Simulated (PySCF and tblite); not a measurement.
Results of a calculation; reference values are marked as such.
2 regioisomers of C₈H₁₀O₂:

| isomer | SMILES |
| --- | --- |
| A | [CH3:1][O:2][C:3](=[O:4])[C:5]1=[CH:6][CH2:7][CH:8]=[CH:9][CH2:10]1 |
| B | [CH3:1][O:2][C:3](=[O:4])[CH:5]1[CH:6]=[CH:7][CH2:8][CH:9]=[CH:10]1 |

Each isomer is a Boltzmann average at 298.15 K over at most 4 conformers: GFN2-xTB geometries, energies B3LYP/def2-SVP (IEF-PCM, dichloromethane) (D3(BJ) added where defined), GIAO shieldings KT3/pcSseg-1 (IEF-PCM, dichloromethane), GFN2-xTB thermal terms. Programs: PySCF with density fitting and tblite.

Question: What shifts does each isomer give (ppm; of two unlike H on one atom, a is the less shielded)?

Answer: 
A: ¹H (against TMS): 7.20 (H6, 1H), 5.95 (H9, 1H), 5.80 (H8, 1H), 3.98 (H1, 3H), 3.38 (H7, 2H), 3.14 (H10, 2H). ¹³C (against TMS): 162.6 (C3), 136.5 (C6), 123.9 (C5), 122.2 (C9), 120.1 (C8), 53.6 (C1), 34.3 (C7), 31.0 (C10).

B: ¹H (against TMS): 6.26 (H7/H9, 2H), 6.12 (H6/H10, 2H), 4.09 (H5, 1H), 3.91 (H1, 3H), 3.28 (H8a, 1H), 3.02 (H8b, 1H). ¹³C (against TMS): 167.9 (C3), 127.7 (C7/C9), 122.4 (C6/C10), 54.4 (C1), 48.8 (C5), 33.7 (C8).

Shifts are unscaled: against experiment ¹³C can be off by 15 ppm or more and ¹H by 0.8 ppm. At least one structure keeps an imaginary mode at the tight-binding level. The minima are those of GFN2-xTB; planar forms about aryl–S or allylic bonds may be saddles in DFT. The search found a single conformer for at least one isomer; other rotamers may be missing.

Cost: the run behind this (20 atoms in its input) needed 3.1 min of wall time on one thread of Arm Neoverse V1, with a peak memory of 1.1 GiB. The host was shared, so the time is rough.
